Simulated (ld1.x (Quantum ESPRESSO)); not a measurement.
**PW91 ultrasoft dataset for iron, scalar-relativistic all-electron reference.**

```json
{
  "Element": "iron",
  "Generator": "ld1.x (Quantum ESPRESSO) 7.5",
  "Type": "ultrasoft",
  "Functional": "PW91",
  "Relativity": "scalar-relativistic",
  "Frozen core": "[Ne]",
  "Valence charge": "16",
  "Reference configuration": "3s2 3p6 3d6 4s2 4p0",
  "Partial waves": "3s (bound): rcut 1.40, rcutus 1.60 bohr; 4s (bound): rcut 1.40, rcutus 1.60 bohr; 3p (bound): rcut 1.30, rcutus 1.50 bohr; 4p (bound, empty): rcut 1.30, rcutus 1.50 bohr; 3d (bound): rcut 1.05, rcutus 1.40 bohr; 3d channel at 1.1 Ry: rcut 1.05, rcutus 1.40 bohr",
  "Local potential": "all-electron potential smoothed inside 1.05 bohr (lloc = -1)",
  "Core correction": "a·sin(br)/r model core inside 0.65 bohr",
  "Augmentation charge": "built from norm-conserving waves at rcut, not smoothed further"
}
```

All-electron outer shells of the reference configuration (PW91, scalar-relativistic, ld1.x):

```csv
shell,level (eV),outermost node (bohr),outermost maximum (bohr)
2s,-819.92,0.08,0.22
2p,-698.82,–,0.18
3s,-94.02,0.33,0.70
3p,-60.09,0.30,0.72
3d,-7.58,–,0.71
4s,-5.35,1.00,2.41
4p,-1.37,1.10,3.29
```

(1) Does the generator finish with these settings?

Results:

(1) No. ld1.x (Quantum ESPRESSO) 7.5 stopped with "find_q: problem finding q": no Bessel wave vectors were found that match the logarithmic derivative at the chosen radius.

The calculation behind this lasted 0.14 s of wall time on one thread (processor not recorded).
